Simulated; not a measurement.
Species: neutral roentgenium. Configuration: [Rn] 5f14 6d10 7s1 (a chosen configuration; the ground configuration is not known). Calculated with a radial shooting solver on a logarithmic mesh with Libxc functionals: non-relativistic Kohn-Sham, exchange-only PBE, spin-polarised, spherical densities, point nucleus; open shells are filled with parallel spins first (spin-orbit coupling, left out, can overturn this in heavy ions); relativity is left out, which matters for an element this heavy.

X-ray form factor f0, the Fourier transform of the density (f0(0) = 111):

sin(theta)/lambda (1/angstrom)  f0 (electrons)
0.05                                   109.471
0.1                                    105.566
0.15                                   100.443
0.2                                     94.893
0.25                                    89.377
0.3                                     84.148
0.4                                     74.930
0.5                                     67.313
0.6                                     60.912
0.8                                     50.548
1                                       42.698
1.25                                    35.783
1.5                                     30.862
2                                       23.068

Timing: the run behind this took 0.54 s of wall time on one thread (processor not recorded).
